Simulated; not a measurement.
Results of a calculation; reference values are marked as such.
All-electron atom: the arsenic ion As2+ in [Ar] 3d10 4s2 4p1.

Code: a radial shooting solver on a logarithmic mesh with Libxc functionals. Model: Dirac Kohn-Sham, HCTH/407, spin-unpolarised, spherical densities, finite nucleus; open shells fill j = l - 1/2 first; Fermi nuclear charge, rms radius 4.0968 fm.

Energy parts (hartree):
part                       energy
total                 -2261.42037
kinetic                2312.10696
electron-nucleus      -5434.78696
Hartree                 946.02143
exchange-correlation    -84.76181

Orbitals (lengths in bohr, moments of r in powers of bohr; <r^-3> diverges for s and p1/2):
[
 {"orbital": "1s1/2", "occ.": "2", "eigenvalue (hartree)": "-431.1508", "<r^-3>": "-"},
 {"orbital": "2s1/2", "occ.": "2", "eigenvalue (hartree)": "-55.48952", "<r^-3>": "-"},
 {"orbital": "2p1/2", "occ.": "2", "eigenvalue (hartree)": "-49.71287", "<r^-3>": "-"},
 {"orbital": "2p3/2", "occ.": "4", "eigenvalue (hartree)": "-48.36844", "<r^-3>": "1065"},
 {"orbital": "3s1/2", "occ.": "2", "eigenvalue (hartree)": "-7.82229", "<r^-3>": "-"},
 {"orbital": "3p1/2", "occ.": "2", "eigenvalue (hartree)": "-5.87127", "<r^-3>": "-"},
 {"orbital": "3p3/2", "occ.": "4", "eigenvalue (hartree)": "-5.68599", "<r^-3>": "148.0"},
 {"orbital": "3d3/2", "occ.": "4", "eigenvalue (hartree)": "-2.33824", "<r^-3>": "17.54"},
 {"orbital": "3d5/2", "occ.": "6", "eigenvalue (hartree)": "-2.31101", "<r^-3>": "17.01"},
 {"orbital": "4s1/2", "occ.": "2", "eigenvalue (hartree)": "-1.23219", "<r^-3>": "-"},
 {"orbital": "4p1/2", "occ.": "1", "eigenvalue (hartree)": "-0.84615", "<r^-3>": "-"},
 {"orbital": "4p3/2", "occ.": "0", "eigenvalue (hartree)": "-0.83143", "<r^-3>": "11.85"}
]

The highest occupied level is 4p1/2 at -23.025 eV. For comparison, the ionisation energy in NIST's Atomic Spectra Database is 28.35 eV (measured). In exact Kohn-Sham theory the highest level is minus the ionisation energy, but local and semilocal functionals leave it too shallow, through self-interaction and a potential that decays too fast; potentials with the right tail come closer. The electron density at the nucleus is 3.547e+04 e/bohr^3. The density falls to 0.001 e/bohr^3 at r = 3.57 bohr. Summed over all electrons, <r^2> = 22.10 bohr^2, which gives a Langevin (diamagnetic) susceptibility term of -17.5 x 10^-6 cm^3/mol.

Beside tabulated values, note that spin-unpolarised runs miss the spin-polarisation part of the exchange energy of open shells.

The run behind this took 0.17 s of wall time on one thread (processor not recorded).
